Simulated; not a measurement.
Reactions of H8OSi4 (`[SiH3][SiH]1O[SiH2][SiH2]1`).

Isolated molecules relaxed with PBE0-D4/def2-TZVP; ΔE leaves out vibrations. CCSD(T)/CBS adds triple-zeta CCSD(T) − MP2 to the extrapolated MP2 energy (def2 sets, frozen cores). For Br, Ga, Ge outer-core shells are correlated without core-valence functions, which leaves a few kJ/mol of doubt a bond. Scalar relativity is left out up to krypton. One conformer a species, not always the lowest.

**Question.** Order these by ΔE at CCSD(T)/CBS, lowest first. (Best estimate.)
A. `[SiH3][SiH]1O[SiH2][SiH2]1` + `NBS` → `[SiH3]NBS` + `O1[SiH2][SiH2][SiH2]1`
B. `[SiH3][SiH]1O[SiH2][SiH2]1` + `[CH3][GeH2][F]` → `[CH3][GeH]([F])[SiH3]` + `O1[SiH2][SiH2][SiH2]1`
C. `[SiH3][SiH]1O[SiH2][SiH2]1` + `NC(=O)S` → `O=C(S)N[SiH3]` + `O1[SiH2][SiH2][SiH2]1`
D. `[SiH3][SiH]1O[SiH2][SiH2]1` + `[OH][Ga]([OH])[Br]` → `[OH][Ga]([Br])[O][SiH3]` + `O1[SiH2][SiH2][SiH2]1`
E. `[SiH3][SiH]1O[SiH2][SiH2]1` + `[F][GaH2]` → `[F][GaH][SiH3]` + `O1[SiH2][SiH2][SiH2]1`

**Answer.** D (-95.8 kJ/mol), C (-51.8 kJ/mol), A (-40.6 kJ/mol), E (-18.4 kJ/mol), B (-9.6 kJ/mol).

Largest T1 diagnostic: 0.015, for `NC(=O)S`.

Wall-clock times of runs on species here: PBE0-D4/def2-TZVP vibrational analysis (10 runs), 27 s to 3.9 min each. They ran on 2 to 4 threads of various AMD EPYC and Arm Neoverse processors (where recorded), plus one NVIDIA H100 GPU for one of the runs. Some shared hosts and GPUs; development build.
